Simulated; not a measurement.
Reactions of `Cc1ccc(C(=O)O)cc1`.

Computed with an electronic-structure code on PBE0-D4/def2-TZVP structures; ΔE is electronic, products minus reactants. CCSD(T)/CBS is the MP2 limit (def2-TZVPP, def2-QZVPP) plus CCSD(T) − MP2 in def2-TZVPP, frozen cores. This one scheme is used for every species, atoms too. For atomizations the MP2-based limit and the directly extrapolated one differ by several kJ/mol either way, and by 10 to 25 for some Ge, Se and Sn compounds, so smaller differences from it don't rank the levels. Functionals use def2-TZVPP. B3LYP here is the variant with VWN-RPA as its local correlation; programs differ in this. No spin–orbit coupling; open shells (•) take unrestricted orbitals. Spin–orbit coupling would lower the free atoms: a little for C, O. Bonds to Ge, Se are less sure, by a few kJ/mol each and by 10 to 20 or more in all where they break to atoms, as the def2 sets lack core-valence functions. Scalar relativity is left out up to krypton. Each species was taken in one conformer, which may not be the lowest.

```
                                                                 reaction  ωB97X-V (kJ/mol)  B3LYP-D4 (kJ/mol)  CCSD(T)/CBS(def2) (kJ/mol)
                                 `Cc1ccc(C(=O)O)cc1` → 8 C• + 8 H• + 2 O•              8594               8601                        8566
               `Cc1ccc(C(=O)O)cc1` → `[CH2]` (triplet) + `O=C(O)c1ccccc1`               457                440                         446
`Cc1ccc(C(=O)O)cc1` + `[CH3][GeH3]` → `[CH3][GeH2][C](=O)O` + `Cc1ccccc1`                22                 20                          19
                          `Cc1ccc(C(=O)O)cc1` + H₂ → `Cc1ccccc1` + `O=CO`               -16                -15                         -16
                  `Cc1ccc(C(=O)O)cc1` + `C#N` → `CC#N` + `O=C(O)c1ccccc1`               -29                -30                         -23
                `Cc1ccc(C(=O)O)cc1` + `CNC` → `Cc1ccc(N(C)C)cc1` + `O=CO`                40                 36                          41
  `Cc1ccc(C(=O)O)cc1` + `[SiH3][SeH]` → `O=C(O)[SiH2][SeH]` + `Cc1ccccc1`                20                 16                          16
                   `Cc1ccc(C(=O)O)cc1` + HCl → `O=C(O)c1ccc(Cl)cc1` + CH₄                18                 14                          21
                                  `Cc1ccc(C(=O)O)cc1` → `COC(=O)c1ccccc1`                50                 50                          53
                        `Cc1ccc(C(=O)O)cc1` + H₂ → `O=C(O)c1ccccc1` + CH₄               -57                -59                         -57
```

Largest T1 diagnostic: 0.016, for `O=CO`.

Wall times of runs on species here (2 to 23 atoms): PBE0-D4/def2-TZVPP single point (18 runs), 0.05 to 8 s each on 2 to 4 threads, plus one NVIDIA H100 GPU for 6 of the runs; wB97X-V/def2-TZVPP single point (18 runs), 0.15 to 13 s each on 2 to 4 threads, plus one NVIDIA H100 GPU for 6 of the runs; PBE0-D4/def2-TZVP relaxation (18 runs), 0.15 s to 2.8 min each on 2 to 4 threads, plus one NVIDIA H100 GPU for 6 of the runs; PBE0-D4/def2-TZVP vibrational analysis (13 runs), 0.15 s to 4.2 min each on 2 to 4 threads, plus one NVIDIA H100 GPU for 3 of the runs. They ran on various AMD EPYC, Arm Neoverse and Intel Xeon processors (where recorded). Some hosts and some GPUs were shared, and the program was a development build.
